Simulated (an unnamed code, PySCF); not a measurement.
Process, species as SMILES: C[SiH](C)O[SiH3] -> C[SiH]O[SiH3] + [CH3] (CH3) (the C-Si bond at the site shown breaks; other sites are not compared here)
Geometries: B3LYP-D3(BJ)/def2-TZVP minima from the unnamed code, one conformer each, not searched for the lowest. Frequencies are from the unnamed code or PySCF.

Quantity: bond dissociation energy (enthalpy at 298 K, with B3LYP-D3(BJ) rigid-rotor harmonic-oscillator terms), in kcal/mol. Valence correlation only, unless marked. UHF or UKS for open shells. No spin-orbit coupling. Non-relativistic. Basis-set limits of correlation are two-point, X^-3; Hartree-Fock from the larger set.

```csv
level,program,bond dissociation energy (kcal/mol)
PBE-D3(BJ)/def2-TZVPD,unnamed code + dftd3,…
BLYP/def2-TZVPD,unnamed code,…
PBE0/6-31G*,unnamed code,…
PBE0-D3(BJ)/def2-TZVP,unnamed code + dftd3,90.0
r2SCAN0/def2-TZVPD,unnamed code,85.5
CCSD/cc-pV(D+d)Z,unnamed code,86.7
CCSD/aug-cc-pV(T+d)Z,unnamed code,90.0
CCSD/cc-pV(Q+d)Z,unnamed code,90.7
"CCSD(T)/CBS(cc-pV(T+d)Z,cc-pV(Q+d)Z)",unnamed code,…
```

Task: What belongs in the gaps?

Result: 
- PBE-D3(BJ)/def2-TZVPD, bond dissociation energy (kcal/mol): 89.1
- BLYP/def2-TZVPD, bond dissociation energy (kcal/mol): 82.1
- PBE0/6-31G*, bond dissociation energy (kcal/mol): 89.6
- CCSD(T)/CBS(cc-pV(T+d)Z,cc-pV(Q+d)Z), bond dissociation energy (kcal/mol): 93.8
